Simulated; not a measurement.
Geometry (Å), basis def2-TZVP:
```xyz
3

Si     0.00538     0.00189     0.73257
I      1.13971     1.87885    -0.31871
I     -1.22887    -1.81316    -0.31501
```

Output of a run of the program:

```
Functional definition: B3LYP
integrals: 0.06 GiB planned
1083 factors; their error is unknown
mean field: 0.80 GiB planned
mean field evaluation 1: about -24076.6821 eV, gradient 1.4e1 eV
mean field evaluation 2: about -24076.5044 eV, gradient 1.7e1 eV
mean field evaluation 4: about -24077.7190 eV, gradient 1.6e0 eV
mean field evaluation 8: about -24077.7345 eV, gradient 6.5e-2 eV
mean field evaluation 16: about -24078.2033 eV, gradient 3.4e-4 eV
mean field -24078.20333200 eV, -884.8576516587 hartree, gradient 4.2e-5 eV, S^2 0.757317; 0 other end points of the search recorded, 0 dependent functions left out
the calculation of the forces begins
reference -24078.20354503 eV, -884.8576594873 hartree; 32, 31 occupied and 105, 106 virtual orbitals, 1083 factors
relax step   1: F+E_penalty+E_count = -24078.46269194 eV  Δ(F+E_penalty+E_count) = +0.000e0 eV  max|allowed force component| = 5.673e-1 eV/Å  Δτ_max = 0.0000 Å  (34 SCF iters, accepted)
these checks for a lower state are left out or cut short: starts, cluster_reference, orbital_swaps, neighbouring_geometries, increment
integrals: 0.06 GiB planned
1083 factors; their error is unknown
mean field: 0.81 GiB planned
mean field -24078.23684283 eV, -884.8588831589 hartree, gradient 2.5e-5 eV, S^2 0.756036; 0 other end points of the search recorded, 0 dependent functions left out
the calculation of the forces begins
reference -24078.23705463 eV, -884.8588909422 hartree; 32, 31 occupied and 105, 106 virtual orbitals, 1083 factors
relax step   2: F+E_penalty+E_count = -24078.51069231 eV  Δ(F+E_penalty+E_count) = -4.800e-2 eV  max|allowed force component| = 2.553e-1 eV/Å  Δτ_max = 0.1409 Å  (37 SCF iters, accepted)
these checks for a lower state are left out or cut short: starts, cluster_reference, orbital_swaps, neighbouring_geometries, increment
integrals: 0.06 GiB planned
1083 factors; their error is unknown
mean field: 0.80 GiB planned
mean field evaluation 32: about -24078.2488 eV, gradient 4.7e-4 eV
mean field -24078.24878784 eV, -884.8593221298 hartree, gradient 1.0e-5 eV, S^2 0.756356; 0 other end points of the search recorded, 0 dependent functions left out
the calculation of the forces begins
reference -24078.24900006 eV, -884.8593299290 hartree; 32, 31 occupied and 105, 106 virtual orbitals, 1083 factors
relax step   3: F+E_penalty+E_count = -24078.51892913 eV  Δ(F+E_penalty+E_count) = -8.237e-3 eV  max|allowed force component| = 2.107e-3 eV/Å  Δτ_max = 0.0356 Å  (38 SCF iters, accepted)
these checks for a lower state are left out or cut short: starts, cluster_reference, orbital_swaps, neighbouring_geometries, increment
integrals: 0.06 GiB planned
1083 factors; their error is unknown
mean field: 0.81 GiB planned
mean field -24078.24871121 eV, -884.8593193137 hartree, gradient 2.5e-5 eV, S^2 0.756355; 0 other end points of the search recorded, 0 dependent functions left out
the calculation of the forces begins
reference -24078.24892343 eV, -884.8593271128 hartree; 32, 31 occupied and 105, 106 virtual orbitals, 1083 factors
relax step   4: F+E_penalty+E_count = -24078.51893250 eV  Δ(F+E_penalty+E_count) = -3.371e-6 eV  max|allowed force component| = 8.564e-4 eV/Å  Δτ_max = 0.0009 Å  (38 SCF iters, accepted)
integrals: 0.06 GiB planned
1083 factors; their error is unknown
mean field: 0.81 GiB planned
mean field evaluation 64: about -24078.2487 eV, gradient 6.7e-4 eV
mean field -24078.24871121 eV, -884.8593193137 hartree, gradient 2.4e-5 eV, S^2 0.756355; 1 other end points of the search recorded, 0 dependent functions left out
the calculation of the forces begins
reference -24078.24892343 eV, -884.8593271128 hartree; 32, 31 occupied and 105, 106 virtual orbitals, 1083 factors
Total energy: -24078.51914472 eV, -884.8692575621 hartree
Atom 0 at     0.007721     0.000413     0.782077 Å, force     0.000042    -0.000023     0.000856 eV/Å
Atom 1 at     1.082770     1.792668    -0.343385 Å, force     0.000095     0.000192    -0.000428 eV/Å
Atom 2 at    -1.174272    -1.725493    -0.339847 Å, force    -0.000137    -0.000169    -0.000429 eV/Å
Dipole moment:     0.013251    -0.008221     0.278470 e Å
```

**Question.** Write an input that produces this run.

**Answer.** Several could match; the one computed here: 
Input:
```yaml
crystal:
  periodic: [false, false, false]
  atoms:
    - {symbol: Si, position_ang: [0.00537669, 0.00189323, 0.73256600]}
    - {symbol: I, position_ang: [1.13970933, 1.87885456, -0.31871168]}
    - {symbol: I, position_ang: [-1.22886744, -1.81316016, -0.31500947]}
basis:
  gaussian:
    orbitals: def2-TZVP
hamiltonian:
  xc: b3lyp
  dispersion: d3bj
total_charge: 1
magnetization: {spin_polarized: true, initial_magnetization: 1}
relax: {f_tol: 0.002, max_steps: 150}
```
